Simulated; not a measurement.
All-electron atom: Sg XVI in [Rn] 5f5 (the NIST ground configuration).

Calculated with a radial shooting solver on a logarithmic mesh with Libxc functionals: scalar-relativistic Kohn-Sham, PBE, spin-polarised, spherical densities, finite nucleus; open shells are filled with parallel spins first (spin-orbit coupling, left out, can overturn this in heavy ions); Fermi nuclear charge, rms radius 5.97 fm (estimated from 0.836 A^(1/3) + 0.57 fm).

Energy parts (eV):
part                       energy
total                 -1098771.64
kinetic                1392695.19
electron-nucleus      -2843507.63
Hartree                 368369.42
exchange-correlation    -16328.61

Orbitals (lengths in bohr, moments of r in powers of bohr):
| orbital | occ. | eigenvalue (eV) | <r^4> |
|---|---|---|---|
| 1s up | 1 | -166027.5 | 8.799e-08 |
| 1s down | 1 | -166027.5 | 8.799e-08 |
| 2s up | 1 | -33176.16 | 0.00001113 |
| 2s down | 1 | -33176.11 | 0.00001113 |
| 2p up | 3 | -25933.78 | 0.00001217 |
| 2p down | 3 | -25933.72 | 0.00001217 |
| 3s up | 1 | -8994.694 | 0.0003926 |
| 3s down | 1 | -8993.309 | 0.0003925 |
| 3p up | 3 | -7044.329 | 0.0005377 |
| 3p down | 3 | -7042.810 | 0.0005376 |
| 3d up | 5 | -5716.135 | 0.0004268 |
| 3d down | 5 | -5714.914 | 0.0004267 |
| 4s up | 1 | -2719.477 | 0.007409 |
| 4s down | 1 | -2718.621 | 0.007409 |
| 4p up | 3 | -2085.480 | 0.01132 |
| 4p down | 3 | -2084.778 | 0.01131 |
| 4d up | 5 | -1579.043 | 0.01375 |
| 4d down | 5 | -1578.229 | 0.01372 |
| 4f up | 7 | -1088.928 | 0.01296 |
| 4f down | 7 | -1087.612 | 0.01292 |
| 5s up | 1 | -900.8590 | 0.1087 |
| 5s down | 1 | -896.9079 | 0.1080 |
| 5p up | 3 | -689.4695 | 0.1823 |
| 5p down | 3 | -684.6557 | 0.1817 |
| 5d up | 5 | -504.4940 | 0.2943 |
| 5d down | 5 | -499.3625 | 0.2952 |
| 5f up | 5 | -328.1101 | 0.5611 |
| 5f down | 0 | -323.1438 | 0.5733 |
| 6s up | 1 | -364.2990 | 1.388 |
| 6s down | 1 | -360.9323 | 1.416 |
| 6p up | 3 | -293.8374 | 2.438 |
| 6p down | 3 | -291.5325 | 2.490 |
| 6d up | 0 | -228.2888 | 4.471 |
| 6d down | 0 | -226.7853 | 4.568 |
| 7s up | 0 | -194.5149 | 12.16 |
| 7s down | 0 | -193.5413 | 12.37 |
| 7p up | 0 | -165.4905 | 19.85 |
| 7p down | 0 | -164.7342 | 20.18 |

The highest occupied level is 6p down at -291.53 eV. The configuration is held as typed, so some empty levels lie below it. For comparison, the ionisation energy in NIST's Atomic Spectra Database is 339 eV (theoretical). In exact Kohn-Sham theory the highest level is minus the ionisation energy, but local and semilocal functionals leave it too shallow, through self-interaction and a potential that decays too fast; potentials with the right tail come closer. The density falls to 0.001 e/bohr^3 at r = 2.27 bohr. Spin moment in Bohr magnetons: 5. The spin density at the nucleus is -40.0 e/bohr^3 (1s 0.1, 2s -11.3, 3s -76.6, 4s 68.6, 5s -197.9, 6s 177.0). Summed over all electrons, <r^2> = 23.62 bohr^2, which gives a Langevin (diamagnetic) susceptibility term of -18.7 x 10^-6 cm^3/mol. The electron density at the nucleus is 2.342e+07 e/bohr^3 (large components only).

Cost: the calculation behind this took 0.33 s of wall time on one thread (processor not recorded).
